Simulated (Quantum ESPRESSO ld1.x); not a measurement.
All-electron atom: At VI in [Hg].

Calculated with ld1.x of Quantum ESPRESSO 7.5: Dirac Kohn-Sham, PBE, spin-unpolarised, spherical densities, point nucleus.

Energy parts (hartree):
part                     energy
total                 -22922.41
kinetic                27076.43
electron-nucleus      -58177.29
Hartree                 8592.47
exchange-correlation    -414.02

Orbitals (lengths in bohr, moments of r in powers of bohr; r(90%) holds 90 % of the orbital's charge):
orbital	occ.	eigenvalue (hartree)	r(90%)	<r^2>	<1/r>	small-component weight
1s1/2	2	-3521.12	0.0281	0.0003248	107.4	1.06e-01
2s1/2	2	-639.384	0.100	0.004850	26.72	2.47e-02
2p1/2	2	-614.823	0.0872	0.003395	26.64	2.48e-02
2p3/2	4	-519.244	0.0995	0.004571	20.80	2.15e-02
3s1/2	2	-157.513	0.244	0.03139	9.780	8.35e-03
3p1/2	2	-146.418	0.235	0.02843	9.682	8.30e-03
3p3/2	4	-124.871	0.259	0.03470	8.149	7.36e-03
3d3/2	4	-106.868	0.233	0.02633	8.051	7.25e-03
3d5/2	6	-102.339	0.239	0.02801	7.719	7.00e-03
4s1/2	2	-38.6488	0.520	0.1489	4.167	2.92e-03
4p1/2	2	-33.7851	0.527	0.1503	4.055	2.82e-03
4p3/2	4	-28.4034	0.576	0.1802	3.526	2.46e-03
4d3/2	4	-20.5378	0.595	0.1846	3.335	2.26e-03
4d5/2	6	-19.5345	0.610	0.1947	3.219	2.17e-03
4f5/2	6	-9.28572	0.653	0.2042	2.906	1.81e-03
4f7/2	8	-9.04690	0.662	0.2099	2.862	1.78e-03
5s1/2	2	-8.84689	1.12	0.6960	1.772	8.37e-04
5p1/2	2	-7.10942	1.19	0.7814	1.654	7.48e-04
5p3/2	4	-6.00942	1.32	0.9470	1.462	6.33e-04
5d3/2	4	-3.52922	1.60	1.340	1.213	4.53e-04
5d5/2	6	-3.38098	1.65	1.421	1.172	4.29e-04
6s1/2	2	-2.53079	2.51	3.506	0.7366	1.92e-04

The highest occupied level is 6s1/2 at -68.866 eV. The density falls to 0.001 e/bohr^3 at r = 3.12 bohr. Summed over all electrons, <r^2> = 34.34 bohr^2, which gives a Langevin (diamagnetic) susceptibility term of -27.2 x 10^-6 cm^3/mol. For comparison, the ionisation energy in NIST's Atomic Spectra Database is 72 eV (theoretical). In exact Kohn-Sham theory the highest level is minus the ionisation energy, but local and semilocal functionals leave it too shallow, through self-interaction and a potential that decays too fast; potentials with the right tail come closer.

Run time: the calculation behind this needed 1.6 s of wall time on one thread (processor not recorded).
